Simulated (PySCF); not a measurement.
C2H5AlClN (SMILES CC#N.[AlH2][Cl]), singlet, geometry from GFN2-xTB (such geometries of metal compounds can be far from the true shape), atoms displaced at random by about 0.08 Å a coordinate; B3LYP/STO-3G, gradient in PySCF.

The PySCF input:
```python
from pyscf import gto, scf, dft

mol = gto.M(
    atom='''
Al    0.930983   -1.101726   -0.050227
H     1.236362   -1.259849    1.605959
H     2.140226   -1.029798   -0.916934
Cl   -0.859985   -1.835489   -0.818824
C    -0.609801    3.106602    1.016195
C     0.032026    2.075257    0.466818
N     0.537867    0.841575   -0.163857
H    -1.771578    2.784113    0.990660
H    -0.555658    3.913052    0.239803
H    -0.403930    3.064792    1.994071
''',
    basis='sto-3g',
    charge=0,
    spin=0,
    verbose=4,
)

mf = dft.RKS(mol)
mf.xc = 'b3lyp'
mf.kernel()
g = mf.nuc_grad_method()
grad = g.kernel()
```

It wrote (shortened):

```
PySCF version 2.14.0

[INPUT] verbose = 4
[INPUT] num. atoms = 10
[INPUT] num. electrons = 54
[INPUT] charge = 0
[INPUT] spin (= nelec alpha-beta = 2S) = 0
[INPUT] symmetry False subgroup None
[INPUT] Mole.unit = angstrom
[INPUT] Symbol           X                Y                Z      unit          X                Y                Z       unit  Magmom
[INPUT]  1 Al     0.930983000000  -1.101726000000  -0.050227000000 AA    1.759302896626  -2.081960404313  -0.094915274059 Bohr   0.0
[INPUT]  2 H      1.236362000000  -1.259849000000   1.605959000000 AA    2.336385570820  -2.380769568307   3.034822677280 Bohr   0.0
[INPUT]  3 H      2.140226000000  -1.029798000000  -0.916934000000 AA    4.044440984673  -1.946036183625  -1.732754134302 Bohr   0.0
[INPUT]  4 Cl    -0.859985000000  -1.835489000000  -0.818824000000 AA   -1.625136121234  -3.468571514652  -1.547353104221 Bohr   0.0
[INPUT]  5 C     -0.609801000000   3.106602000000   1.016195000000 AA   -1.152356880486   5.870626958026   1.920330239152 Bohr   0.0
[INPUT]  6 C      0.032026000000   2.075257000000   0.466818000000 AA    0.060520368865   3.921667368087   0.882158170017 Bohr   0.0
[INPUT]  7 N      0.537867000000   0.841575000000  -0.163857000000 AA    1.016421321441   1.590346263281  -0.309644853593 Bohr   0.0
[INPUT]  8 H     -1.771578000000   2.784113000000   0.990660000000 AA   -3.347797228305   5.261211069841   1.872076082562 Bohr   0.0
[INPUT]  9 H     -0.555658000000   3.913052000000   0.239803000000 AA   -1.050041438924   7.394596591182   0.453161993849 Bohr   0.0
[INPUT] 10 H     -0.403930000000   3.064792000000   1.994071000000 AA   -0.763317073496   5.791617508758   3.768248062938 Bohr   0.0

nuclear repulsion = 230.115496663158
number of shells = 24
number of NR pGTOs = 114
number of NR cGTOs = 38
basis = sto-3g
ecp = {}

******** <class 'pyscf.dft.rks.RKS'> ********
method = RKS
initial guess = minao
damping factor = 0
level_shift factor = 0
DIIS = <class 'pyscf.scf.diis.CDIIS'>
diis_start_cycle = 1
diis_space = 8
diis_damp = 0
SCF conv_tol = 1e-09
SCF conv_tol_grad = None
SCF max_cycles = 50
direct_scf = True
direct_scf_tol = 1e-13
XC library pyscf.dft.libxc version 7.1.2
    S. Lehtola, C. Steigemann, M. J. T. Oliveira, and M. A. L. Marques,  SoftwareX 7, 1–5 (2018)
XC functionals = b3lyp
    P. J. Stephens, F. J. Devlin, C. F. Chabalowski, and M. J. Frisch,  J. Phys. Chem. 98, 11623 (1994)
radial grids:
    Treutler-Ahlrichs [JCP 102, 346 (1995); DOI:10.1063/1.469408] (M4) radial grids

becke partition: Becke, JCP 88, 2547 (1988); DOI:10.1063/1.454033
pruning grids: <function nwchem_prune>
grids dens level: 3
symmetrized grids: False
atomic radii adjust function: <function treutler_atomic_radii_adjust>
small_rho_cutoff = 0
Set gradient conv threshold to 3.16228e-05
Initial guess from minao.
tot grids = 129240
init E= -826.651361403485
  HOMO = -0.302022660009718  LUMO = -0.0806122578367919  gap/eV = 6.02488
cycle= 1 E= -826.580314399382  delta_E= 0.071  |g|= 0.927  |ddm|= 3.83
  HOMO = -0.0777211581153928  LUMO = 0.0888899380933051  gap/eV = 4.53372
cycle= 2 E= -824.398253161207  delta_E= 2.18  |g|=  2.2  |ddm|= 3.85
  HOMO = -0.139078839138439  LUMO = -0.0336443534664417  gap/eV = 2.86902
cycle= 3 E= -826.761474239703  delta_E= -2.36  |g|= 0.685  |ddm|=  3.5
  HOMO = -0.161548636772312  LUMO = -0.0211719286086797  gap/eV = 3.81984
cycle= 4 E= -826.779717791052  delta_E= -0.0182  |g|= 0.64  |ddm|= 0.266
  HOMO = -0.174202524119297  LUMO = -0.0194705828152097  gap/eV = 4.21047
cycle= 5 E= -826.754133842149  delta_E= 0.0256  |g|= 0.701  |ddm|= 0.124
  HOMO = -0.174391627995127  LUMO = -0.0184729115395015  gap/eV = 4.24276
cycle= 6 E= -826.750938111517  delta_E= 0.0032  |g|= 0.708  |ddm|= 0.0102
  HOMO = -0.170337421915449  LUMO = -0.0150275357116708  gap/eV = 4.22620
cycle= 7 E= -826.86049418636  delta_E= -0.11  |g|= 0.365  |ddm|= 0.361
  HOMO = -0.160583736085312  LUMO = -0.0226984401498009  gap/eV = 3.75205
cycle= 8 E= -826.892781854015  delta_E= -0.0323  |g|= 0.126  |ddm|= 0.242
  HOMO = -0.158130342312981  LUMO = -0.0270328034301022  gap/eV = 3.56735
cycle= 9 E= -826.896751863977  delta_E= -0.00397  |g|= 0.0321  |ddm|= 0.0982
  HOMO = -0.159430104417881  LUMO = -0.0242617839236844  gap/eV = 3.67812
cycle= 10 E= -826.896985723497  delta_E= -0.000234  |g|= 0.0132  |ddm|= 0.0238
  HOMO = -0.159087212959789  LUMO = -0.0246968855874493  gap/eV = 3.65695
cycle= 11 E= -826.89702843061  delta_E= -4.27e-05  |g|= 0.00306  |ddm|= 0.00961
  HOMO = -0.15904217046228  LUMO = -0.0246671465819041  gap/eV = 3.65653
cycle= 12 E= -826.897030737883  delta_E= -2.31e-06  |g|= 0.000672  |ddm|= 0.00222
  HOMO = -0.15904439877504  LUMO = -0.0246650709823116  gap/eV = 3.65665
cycle= 13 E= -826.897030848382  delta_E= -1.1e-07  |g|= 0.000115  |ddm|= 0.0005
  HOMO = -0.159043854069161  LUMO = -0.0246631448200771  gap/eV = 3.65669
cycle= 14 E= -826.897030851727  delta_E= -3.34e-09  |g|= 1.34e-05  |ddm|= 9.28e-05
  HOMO = -0.1590432079213  LUMO = -0.0246637805797667  gap/eV = 3.65665
cycle= 15 E= -826.897030851773  delta_E= -4.59e-11  |g|= 6.7e-07  |ddm|= 1.4e-05
  HOMO = -0.159043134501114  LUMO = -0.0246638885466124  gap/eV = 3.65665
Extra cycle  E= -826.897030851773  delta_E= -2.27e-13  |g|= 2.52e-06  |ddm|= 3.09e-06
converged SCF energy = -826.897030851773

******** <class 'pyscf.grad.rks.Gradients'> for <class 'pyscf.dft.rks.RKS'> ********
unit = Eh/Bohr
grid_response = False
--------------- RKS gradients ---------------
         x                y                z
0 Al    -0.0332314312    -0.0038892936    -0.0621732568
1 H     0.0164829290    -0.0044347247     0.0551890580
2 H    -0.0004319075     0.0073812872     0.0064020544
3 Cl     0.0113502540     0.0055440093     0.0038887338
4 C     0.1566918513    -0.0645561130     0.0755451278
5 C    -0.1788664266     0.3914198743     0.1909951578
6 N     0.1042350517    -0.2560101958    -0.1270948001
7 H    -0.0429866269    -0.0173479123    -0.0007507435
8 H    -0.0041023716    -0.0206135398    -0.0328604856
9 H    -0.0291909164    -0.0374664860    -0.1091748642
----------------------------------------------
```
